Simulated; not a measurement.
Results of a calculation; reference values are marked as such.
Problem. The mean radii <r> (bohr) of the occupied orbitals of an atom or ion are listed with their occupations. Code: a radial shooting solver on a logarithmic mesh with Libxc functionals. Model: scalar-relativistic Kohn-Sham, PBE, spin-polarised, spherical densities, finite nucleus; Fermi nuclear charge, rms radius of each element as measured or else 0.836 A^(1/3) + 0.57 fm.

| orbital | occ. | <r> |
|---|---|---|
| 1s down | 1 | 0.01240 |
| 1s up | 1 | 0.01240 |
| 2s up | 1 | 0.05198 |
| 2s down | 1 | 0.05198 |
| 2p up | 3 | 0.04934 |
| 2p down | 3 | 0.04933 |
| 3s up | 1 | 0.1340 |
| 3s down | 1 | 0.1339 |
| 3p up | 3 | 0.1395 |
| 3p down | 3 | 0.1394 |
| 3d up | 5 | 0.1272 |
| 3d down | 5 | 0.1270 |
| 4s up | 1 | 0.2812 |
| 4s down | 1 | 0.2814 |
| 4p up | 3 | 0.3019 |
| 4p down | 3 | 0.3022 |
| 4d up | 5 | 0.3063 |
| 4d down | 5 | 0.3068 |
| 4f up | 7 | 0.2874 |
| 4f down | 2 | 0.2881 |

Name the element and its charge. Open shells, if any, are filled with parallel spins first.

Solution. Z = 98, californium, charge +43: Cf43+ in [Kr] 4d10 4f9. The 1s radius gives Z: for a bare nucleus <r> = (2 gamma + 1)/(2Z) with gamma = sqrt(1 - (Z/c)^2), 0.01223 bohr for Z = 98, and screening makes it slightly larger (0.01240 here). The occupations add up to 55, and the charge is Z minus that.

The run behind this took 0.22 s of wall time on one thread (processor not recorded).
